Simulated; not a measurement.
A short molecular-dynamics run on C2H8Si2 (`C1C[SiH2][SiH2]1`).

```yaml
crystal:
  periodic: [false, false, false]
  atoms:
    - {symbol: C, position_ang: [-0.885889, 0.473397, -0.627506]}
    - {symbol: C, position_ang: [-0.169972, 0.978184, 0.654547]}
    - {symbol: Si, position_ang: [1.355751, -0.164802, 0.594877]}
    - {symbol: Si, position_ang: [-0.257772, -1.327405, -0.611269]}
    - {symbol: H, position_ang: [-0.470871, 0.971977, -1.509345]}
    - {symbol: H, position_ang: [-1.965353, 0.639269, -0.636509]}
    - {symbol: H, position_ang: [-0.758299, 0.716502, 1.539905]}
    - {symbol: H, position_ang: [-0.001076, 2.056867, 0.681986]}
    - {symbol: H, position_ang: [1.954308, -0.600847, 1.886311]}
    - {symbol: H, position_ang: [2.434908, 0.406328, -0.259633]}
    - {symbol: H, position_ang: [-0.042268, -2.005394, -1.918971]}
    - {symbol: H, position_ang: [-1.116466, -2.199078, 0.239506]}
basis:
  gaussian: {orbitals: "6-31G*"}
hamiltonian: {xc: {name: r2SCAN}, dispersion: d4}
md: {timestep: 2 fs, n_steps: 30, ensemble: nvt_langevin, temperature: 700, initial_velocities: maxwell_boltzmann, friction: 0.01, seed: 342}
```

```sh
$ dft run in.yaml --threads 4 --pin off --events-out ev --progress --plain --max-ram 10444MiB
```

| step | time (fs) | potential energy (eV) | kinetic (eV) | T (K) | conserved (eV) |
| --- | --- | --- | --- | --- | --- |
| 0 | 0.0 | -17955.2156 | 0.9953 | 642 | – |
| 1 | 2.0 | -17955.0165 | 0.7528 | 485 | – |
| 2 | 4.0 | -17954.8207 | 0.5997 | 387 | – |
| 3 | 6.0 | -17954.7006 | 0.4887 | 315 | – |
| 4 | 8.0 | -17954.6196 | 0.4145 | 267 | – |
| 5 | 10.0 | -17954.6562 | 0.4564 | 294 | – |
| 6 | 12.0 | -17954.6920 | 0.5387 | 347 | – |
| 7 | 14.0 | -17954.7658 | 0.5953 | 384 | – |
| 8 | 16.0 | -17954.7900 | 0.6123 | 395 | – |
| 9 | 18.0 | -17954.6350 | 0.5352 | 345 | – |
| 10 | 20.0 | -17954.6842 | 0.5907 | 381 | – |
| 11 | 22.0 | -17954.7263 | 0.6793 | 438 | – |
| 12 | 24.0 | -17954.7507 | 0.7390 | 476 | – |
| 13 | 26.0 | -17954.7341 | 0.7238 | 467 | – |
| 14 | 28.0 | -17954.7500 | 0.6456 | 416 | – |
| 15 | 30.0 | -17954.7106 | 0.7078 | 456 | – |
| 16 | 32.0 | -17954.6015 | 0.6228 | 402 | – |
| 17 | 34.0 | -17954.5199 | 0.6066 | 391 | – |
| 18 | 36.0 | -17954.6001 | 0.7198 | 464 | – |
| 19 | 38.0 | -17954.6787 | 0.7554 | 487 | – |
| 20 | 40.0 | -17954.7050 | 0.8043 | 519 | – |
| 21 | 42.0 | -17954.7435 | 0.8587 | 554 | – |
| 22 | 44.0 | -17954.7426 | 0.9656 | 623 | – |
| 23 | 46.0 | -17954.7376 | 0.9873 | 636 | – |
| 24 | 48.0 | -17954.6506 | 0.8923 | 575 | – |
| 25 | 50.0 | -17954.5088 | 0.7295 | 470 | – |
| 26 | 52.0 | -17954.5996 | 0.7662 | 494 | – |
| 27 | 54.0 | -17954.5659 | 0.7142 | 460 | – |
| 28 | 56.0 | -17954.5349 | 0.7234 | 466 | – |
| 29 | 58.0 | -17954.5671 | 0.7382 | 476 | – |
| 30 | 60.0 | -17954.4466 | 0.6092 | 393 | – |

Velocities are drawn at the set temperature; a run this short doesn't reach equilibrium.

Frames (Å, forces in eV/Å):

```xyz
12
time=0.0 fs
C    -0.886    0.473   -0.628   -0.083    0.002   -0.098
C    -0.170    0.978    0.655    0.025    0.078    0.099
Si    1.356   -0.165    0.595    0.129   -0.116   -0.005
Si   -0.258   -1.327   -0.611    0.071   -0.159    0.001
H    -0.471    0.972   -1.509    0.057    0.088   -0.109
H    -1.965    0.639   -0.637   -0.177    0.052   -0.001
H    -0.758    0.717    1.540   -0.099   -0.030    0.110
H    -0.001    2.057    0.682    0.004    0.184    0.004
H     1.954   -0.601    1.886    0.051   -0.026    0.067
H     2.435    0.406   -0.260    0.054    0.026   -0.038
H    -0.042   -2.005   -1.919    0.008   -0.055   -0.069
H    -1.116   -2.199    0.240   -0.041   -0.045    0.037
12
time=4.0 fs
C    -0.921    0.508   -0.644    1.288   -1.649    0.205
C    -0.163    0.956    0.640   -1.043    1.735    0.169
Si    1.365   -0.145    0.599    0.162   -1.177    1.574
Si   -0.242   -1.341   -0.601   -0.413    0.837   -0.698
H    -0.431    0.861   -1.564   -0.576    0.701    0.102
H    -1.989    0.656   -0.534   -0.283    0.196   -0.648
H    -0.849    0.719    1.510    0.966    0.148   -0.573
H    -0.037    2.075    0.615    0.088   -0.764    0.395
H     1.840   -0.646    2.010   -0.248    0.355   -1.068
H     2.553    0.308   -0.143    0.176    0.285   -0.236
H    -0.207   -2.074   -1.898    0.349    0.038   -0.157
H    -1.201   -2.108    0.149   -0.466   -0.705    0.937
12
time=8.0 fs
C    -0.939    0.518   -0.659    0.437   -1.663   -0.161
C    -0.166    0.953    0.625   -0.184    0.163   -1.513
Si    1.372   -0.136    0.613    0.617   -0.939    0.636
Si   -0.232   -1.352   -0.595   -2.108    0.109   -0.462
H    -0.499    0.852   -1.627   -0.455    0.642    0.680
H    -2.033    0.720   -0.533    0.788   -0.256   -0.643
H    -0.816    0.724    1.447   -0.156   -0.373    0.927
H    -0.075    2.003    0.591    0.491    1.717    0.388
H     1.703   -0.671    1.997    0.035    0.164   -0.424
H     2.710    0.261   -0.026   -0.815    0.051    0.130
H    -0.305   -2.128   -1.900    0.526    0.269    0.232
H    -1.328   -2.106    0.170    0.823    0.115    0.210
12
time=12.0 fs
C    -0.944    0.505   -0.667    1.230   -0.953   -0.815
C    -0.171    0.961    0.587   -0.021    2.225   -0.082
Si    1.373   -0.135    0.633    0.036   -0.286   -1.017
Si   -0.231   -1.359   -0.593   -2.143    0.240   -0.460
H    -0.603    0.968   -1.615    0.386    0.045    0.459
H    -1.990    0.758   -0.638   -0.809   -0.347    0.238
H    -0.758    0.665    1.482    0.261    0.287   -0.180
H    -0.024    2.099    0.592   -0.177   -1.287    0.358
H     1.564   -0.666    1.946    0.399   -0.436    1.218
H     2.739    0.265    0.090   -0.661    0.000   -0.007
H    -0.297   -2.163   -1.888    0.460    0.288    0.329
H    -1.348   -2.079    0.220    1.039    0.224   -0.040
12
time=16.0 fs
C    -0.932    0.484   -0.678   -0.405    0.462   -1.145
C    -0.169    1.001    0.538    0.000   -0.938    1.673
Si    1.365   -0.141    0.648   -1.108   -0.889    0.309
Si   -0.241   -1.369   -0.594   -0.434    1.534   -0.330
H    -0.623    1.113   -1.540    0.469   -0.715   -0.047
H    -2.026    0.721   -0.700    0.433   -0.638    0.545
H    -0.666    0.652    1.493    0.105    0.616   -0.705
H     0.009    2.059    0.607   -0.139    0.805    0.031
H     1.455   -0.711    2.034    0.329    0.162   -0.080
H     2.672    0.288    0.173    0.555    0.175   -0.333
H    -0.213   -2.172   -1.822    0.274   -0.221   -0.462
H    -1.222   -2.051    0.258   -0.078   -0.354    0.545
12
time=20.0 fs
C    -0.929    0.454   -0.683   -0.104    0.928   -0.773
C    -0.168    1.042    0.507    1.016   -0.408    0.951
Si    1.342   -0.149    0.664   -0.430   -0.627    0.606
Si   -0.254   -1.367   -0.594    0.779    1.407   -0.777
H    -0.601    1.148   -1.470    0.253   -0.869   -0.818
H    -2.018    0.621   -0.711   -0.048   -0.249    0.502
H    -0.576    0.709    1.440   -0.987    0.091    0.972
H     0.007    2.123    0.599   -0.263   -0.044   -0.360
H     1.371   -0.716    2.117    0.333    0.488   -0.870
H     2.687    0.303    0.215    0.071   -0.097   -0.046
H    -0.090   -2.202   -1.816    0.012    0.003   -0.086
H    -1.100   -2.063    0.337   -0.632   -0.624    0.699
12
time=24.0 fs
C    -0.926    0.429   -0.687   -0.151    0.904   -0.383
C    -0.158    1.083    0.488   -0.238   -0.235    2.435
Si    1.317   -0.156    0.689    0.410    0.368   -0.554
Si   -0.260   -1.362   -0.598    0.520   -0.238    0.763
H    -0.571    1.057   -1.532   -0.449   -0.858   -0.297
H    -2.025    0.480   -0.616    0.155    0.327   -0.102
H    -0.627    0.793    1.497    0.036    0.564   -1.156
H    -0.073    2.213    0.523   -0.010   -1.202   -0.346
H     1.339   -0.644    2.098    0.325    0.065    0.073
H     2.716    0.300    0.242   -0.602   -0.319    0.192
H     0.013   -2.221   -1.810   -0.231    0.234    0.231
H    -1.029   -2.153    0.495    0.235    0.391   -0.858
12
time=28.0 fs
C    -0.928    0.416   -0.695   -0.377   -0.350    0.783
C    -0.158    1.121    0.499   -0.288   -1.910   -0.336
Si    1.297   -0.159    0.713   -0.086    0.649   -1.094
Si   -0.259   -1.358   -0.601    0.752   -0.527    1.791
H    -0.606    0.852   -1.640   -0.390    0.226   -0.264
H    -2.022    0.351   -0.546    0.165    0.758   -0.484
H    -0.686    0.933    1.432   -0.485   -0.002    0.240
H    -0.143    2.182    0.384    0.550    0.974   -0.157
H     1.344   -0.592    2.094    0.190   -0.248    0.893
H     2.676    0.248    0.305   -0.003   -0.019   -0.065
H     0.089   -2.179   -1.788   -0.222   -0.048   -0.128
H    -0.949   -2.189    0.547    0.194    0.497   -1.179
12
time=32.0 fs
C    -0.941    0.399   -0.700    0.046   -0.631   -0.413
C    -0.176    1.140    0.504   -0.139    0.271   -2.183
Si    1.281   -0.162    0.732   -0.868    0.141    0.780
Si   -0.253   -1.358   -0.602    1.620    0.164    0.681
H    -0.709    0.661   -1.771   -0.209    0.688    1.093
H    -2.016    0.311   -0.545   -0.361    0.643   -0.282
H    -0.808    1.015    1.378   -0.207    0.271    0.327
H    -0.108    2.243    0.212    0.360   -1.285    0.842
H     1.368   -0.554    2.219    0.005    0.103   -0.666
H     2.631    0.204    0.346    0.732    0.318   -0.330
H     0.166   -2.151   -1.792   -0.257    0.007   -0.079
H    -0.865   -2.150    0.449   -0.721   -0.691    0.229
12
time=36.0 fs
C    -0.964    0.372   -0.706   -0.639   -0.557   -0.077
C    -0.210    1.162    0.486   -0.850   -1.808   -0.803
Si    1.263   -0.168    0.744   -0.197    0.620    0.843
Si   -0.239   -1.363   -0.596    1.181   -0.128    0.478
H    -0.828    0.552   -1.788    0.560    1.218    0.385
H    -2.053    0.377   -0.600   -0.170    0.117    0.150
H    -0.950    1.135    1.359    1.188    0.311   -0.960
H    -0.002    2.159    0.131    0.222    0.671    0.389
H     1.359   -0.515    2.249    0.038    0.043   -0.802
H     2.671    0.196    0.312   -0.431    0.070    0.025
H     0.227   -2.115   -1.816   -0.331    0.163    0.141
H    -0.920   -2.209    0.369   -0.571   -0.720    0.232
12
time=40.0 fs
C    -1.004    0.347   -0.707   -0.876    0.538    0.337
C    -0.249    1.172    0.451    1.611   -1.077   -2.284
Si    1.242   -0.169    0.755   -0.245    1.212   -0.938
Si   -0.221   -1.371   -0.593   -0.591   -0.914    1.531
H    -0.876    0.602   -1.755    0.867    0.917   -0.319
H    -2.095    0.517   -0.635    0.138   -0.591    0.332
H    -0.937    1.278    1.258   -0.338    0.135    0.964
H     0.128    2.158    0.112   -0.344   -0.258    0.191
H     1.331   -0.514    2.158    0.263   -0.330    0.864
H     2.657    0.200    0.226   -0.901   -0.077    0.333
H     0.249   -2.028   -1.836   -0.147   -0.076   -0.211
H    -1.042   -2.363    0.305    0.563    0.521   -0.800
12
time=44.0 fs
C    -1.056    0.327   -0.717    0.565    2.460   -1.518
C    -0.273    1.168    0.383    0.782   -0.645    0.814
Si    1.215   -0.160    0.765   -1.602    0.859   -0.666
Si   -0.211   -1.383   -0.588   -1.141   -0.381    0.927
H    -0.809    0.790   -1.759   -0.121   -0.814    1.412
H    -2.114    0.617   -0.615   -0.096   -0.959   -0.038
H    -0.952    1.404    1.256    0.823   -0.434   -0.627
H     0.196    2.126    0.086   -0.495   -0.223   -0.310
H     1.341   -0.526    2.154    0.280   -0.295    0.962
H     2.518    0.177    0.180    0.432    0.235   -0.092
H     0.253   -1.962   -1.849    0.103   -0.205   -0.516
H    -1.087   -2.425    0.131    0.470    0.401   -0.348
12
time=48.0 fs
C    -1.103    0.337   -0.742    0.467    1.091    0.912
C    -0.295    1.144    0.325    1.457   -0.732    1.465
Si    1.178   -0.150    0.773   -0.976    0.315    0.959
Si   -0.210   -1.400   -0.583   -0.804    0.751   -0.778
H    -0.783    0.895   -1.607   -0.292   -0.382   -1.292
H    -2.167    0.597   -0.550    0.293   -0.881   -0.466
H    -0.879    1.441    1.190   -0.270   -0.359    0.533
H     0.167    2.087    0.046   -0.004    0.308   -0.777
H     1.398   -0.532    2.269   -0.037    0.277   -1.003
H     2.459    0.166    0.104    0.285    0.129    0.045
H     0.248   -1.912   -1.901    0.241    0.014   -0.134
H    -1.106   -2.450   -0.122   -0.359   -0.533    0.536
12
time=52.0 fs
C    -1.132    0.367   -0.761    1.038   -0.567    0.539
C    -0.294    1.106    0.289    1.357    1.087    1.370
Si    1.137   -0.145    0.781    0.688    0.383   -0.058
Si   -0.219   -1.405   -0.580   -1.419   -0.051   -1.719
H    -0.808    0.948   -1.624   -0.872   -0.683   -0.980
H    -2.204    0.444   -0.514    0.211   -0.118   -0.549
H    -0.850    1.424    1.164   -0.341   -0.136    0.497
H     0.125    2.069   -0.086   -0.090   -0.483    0.070
H     1.461   -0.515    2.237   -0.203    0.303   -0.664
H     2.467    0.182    0.031   -0.805   -0.209    0.604
H     0.297   -1.881   -1.934    0.169    0.221    0.435
H    -1.185   -2.537   -0.303    0.267    0.252    0.455
12
time=56.0 fs
C    -1.157    0.385   -0.771    1.113   -1.607   -1.473
C    -0.281    1.078    0.264   -0.581    2.208    1.668
Si    1.106   -0.138    0.781    0.176    0.250   -2.061
Si   -0.235   -1.414   -0.587   -1.532   -0.072   -1.637
H    -0.944    0.894   -1.783   -0.810   -1.079    1.239
H    -2.229    0.272   -0.543    0.238    0.476   -0.138
H    -0.885    1.396    1.176    0.597   -0.202   -0.843
H     0.076    2.019   -0.213    0.185   -0.271    0.742
H     1.494   -0.475    2.101    0.178   -0.134    1.592
H     2.379    0.166    0.014   -0.261   -0.082    0.239
H     0.354   -1.834   -1.913    0.214    0.070    0.233
H    -1.231   -2.568   -0.396    0.483    0.443    0.438
12
time=60.0 fs
C    -1.180    0.379   -0.787   -0.105   -3.736    0.975
C    -0.266    1.075    0.254   -1.281    0.507   -0.546
Si    1.078   -0.126    0.767   -0.120   -0.950   -0.150
Si   -0.260   -1.425   -0.603   -0.794    0.655   -1.270
H    -1.168    0.699   -1.798    0.543    0.793   -1.062
H    -2.261    0.146   -0.602    0.699    0.744    0.658
H    -0.857    1.347    1.099   -0.616    0.585    0.961
H     0.022    1.966   -0.253    0.876    1.237    0.135
H     1.536   -0.444    2.138   -0.304    0.226    0.354
H     2.288    0.124    0.025    0.927    0.210   -0.533
H     0.424   -1.789   -1.886    0.163   -0.076    0.044
H    -1.221   -2.545   -0.423    0.012   -0.195    0.434
```

It took 51 s on 4 threads of an AMD EPYC 7R13 on a shared host, with 0.48 GiB of host memory at the peak.
